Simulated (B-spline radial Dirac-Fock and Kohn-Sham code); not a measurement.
**Sg³⁺ 3d3/2: cross section and angular parameters**

System: Sg³⁺, configuration 1s2 2s2 2p6 3s2 3p6 3d10 4s2 4p6 4d10 4f14 5s2 5p6 5d10 5f14 6s2 6p6 6d3 (predicted ground configuration); threshold 5675.1 eV (orbital energy of the model). The computed values come from a radial atomic solver: Dirac-Hartree-Slater photoionisation with a Latter tail; cross sections with all multipoles, angular parameters from the dipole term and its interference with E2.

For linearly polarised light dσ/dΩ = σ/(4π) [1 + β P₂(cos θ) + (δ + γ cos²θ) sin θ cos φ], with θ from the polarisation vector and φ the angle between the beam and the projection of the electron momentum on the plane normal to the polarisation.

| hν (eV) | σ (kb) | β | γ | δ |
| --- | --- | --- | --- | --- |
| 6090 | 90.8 | 0.411 | -0.301 | -0.087 |
| 7880 | ? | ? | ? | ? |
| 8047.8 | 42.2 | 0.996 | -0.279 | 0.061 |
| 8090 | 41.5 | 1.002 | -0.272 | 0.063 |
| 9800 | 23.8 | 1.184 | 0.066 | 0.120 |
| 10400 | 19.9 | 1.223 | 0.190 | 0.133 |
| 12000 | 12.9 | 1.294 | 0.513 | 0.159 |
| 12200 | 12.3 | 1.300 | 0.551 | 0.162 |
| 13500 | 8.99 | 1.333 | 0.794 | 0.177 |

Question: Give the values at 7880 eV.

Answer: σ = 44.8 kb, β = 0.968, γ = -0.307, δ = 0.053.
